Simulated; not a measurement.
Reactions of ClGeH5O2Si (`O[SiH](Cl)[O][GeH3]`).

Computed with an electronic-structure code on PBE0-D4/def2-TZVP structures; ΔE is electronic, products minus reactants. CCSD(T)/CBS is the MP2 limit (def2-TZVPP, def2-QZVPP) plus CCSD(T) − MP2 in def2-TZVPP, frozen cores. This one scheme is used for every species. DFT in def2-TZVPP. For Ge outer-core shells are correlated without core-valence functions, which leaves a few kJ/mol of doubt a bond. Scalar relativity is left out up to krypton. One conformer a species, not always the lowest.

```tsv
reaction	B2PLYP (kJ/mol)	r2SCAN-D4 (kJ/mol)	CCSD(T)/CBS(def2) (kJ/mol)
`O[SiH](Cl)[O][GeH3]` + H–F → `F[SiH](Cl)[O][GeH3]` + H₂O	-43	-42	-41
`O[SiH](Cl)[O][GeH3]` + `O[Si](O)(F)F` → `O[SiH](Cl)O[Si](O)(F)F` + `[OH][GeH3]`	2	0	2
`O[SiH](Cl)[O][GeH3]` + `CO[SiH](O)[SiH3]` → `CO[Si@@H](O)[Si@@H](O)Cl` + `[SiH3][O][GeH3]`	46	51	48
`O[SiH](Cl)[O][GeH3]` + `O[SiH2]F` → `O[Si@H](Cl)[Si@@H](O)F` + `[OH][GeH3]`	160	150	158
`O[SiH](Cl)[O][GeH3]` + `C[SiH](O)F` → `O[Si@H](Cl)C[Si@@H](O)F` + `[OH][GeH3]`	120	112	114
`O[SiH](Cl)[O][GeH3]` + `[NH2][GeH2][OH]` → `[OH][GeH2][NH][SiH](O)Cl` + `[OH][GeH3]`	42	38	39
`O[SiH](Cl)[O][GeH3]` + `C[SiH](O)O` → `C[Si@@H](O)O[Si@H](O)Cl` + `[OH][GeH3]`	0	-4	-2
`O[SiH](Cl)[O][GeH3]` + `C=C[SiH](C)O` → `C=C[Si@H](O)[Si@@H](O)Cl` + `C[O][GeH3]`	252	249	254
```

Largest T1 diagnostic: 0.012, for `CO[SiH](O)[SiH3]`.

Wall times of runs on species here (2 to 13 atoms): CCSD(T)/def2-QZVPP single point (3 runs), 0.75 to 29 s each on 2 to 4 threads; PBE0-D4/def2-TZVP vibrational analysis (15 runs), 0.8 s to 5.1 min each on 2 to 4 threads, plus one NVIDIA H100 GPU for one of the runs. They ran on various Arm Neoverse and Intel Xeon processors (where recorded). Some hosts and some GPUs were shared with other jobs. The program was a development build.
